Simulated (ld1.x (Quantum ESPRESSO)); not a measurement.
## PBE RRKJ dataset for rhenium, scalar-relativistic all-electron reference.

ld1.x (Quantum ESPRESSO) 7.5 input, shortened:

```
&input
   title='Re', zed=75., rel=1, dft='PBE', iswitch=3,
   config='[Xe] 4f14 5d5 6s2 6p0'
 /
 &inputp
   pseudotype=2, tm=.false., rho0=0.005, lloc=1,
   nlcc=.true., rcore=1.85
 /
3
6S  1  0   2.00   0.00  2.10  2.10  0.0
5D  3  2   5.00   0.00  2.05  2.05  0.0
6P  2  1   0.00   0.00  2.50  2.50  0.0
 &test
   configts(1)='5d5 6s2 6p0'
 /
```

All-electron outer shells of the reference configuration (PBE, scalar-relativistic, ld1.x):

```json
{"shell": "5p", "level (eV)": "-47.01", "outermost node (bohr)": "0.56", "outermost maximum (bohr)": "1.06"}
{"shell": "4f", "level (eV)": "-42.31", "outermost node (bohr)": "–", "outermost maximum (bohr)": "0.41"}
{"shell": "6s", "level (eV)": "-5.94", "outermost node (bohr)": "1.24", "outermost maximum (bohr)": "2.57"}
{"shell": "5d", "level (eV)": "-5.37", "outermost node (bohr)": "0.62", "outermost maximum (bohr)": "1.41"}
{"shell": "6p", "level (eV)": "-1.32", "outermost node (bohr)": "1.48", "outermost maximum (bohr)": "3.65"}
```

(1) Is a potential produced?

Results:

(1) No. ld1.x (Quantum ESPRESSO) 7.5 stopped with "compute_chi: n is too large": the Bessel-function wave could not be built (negative determinant in compute_phi), and the routine for χ then failed on it.

Cost: the run behind this lasted 0.18 s of wall time on one thread (processor not recorded).
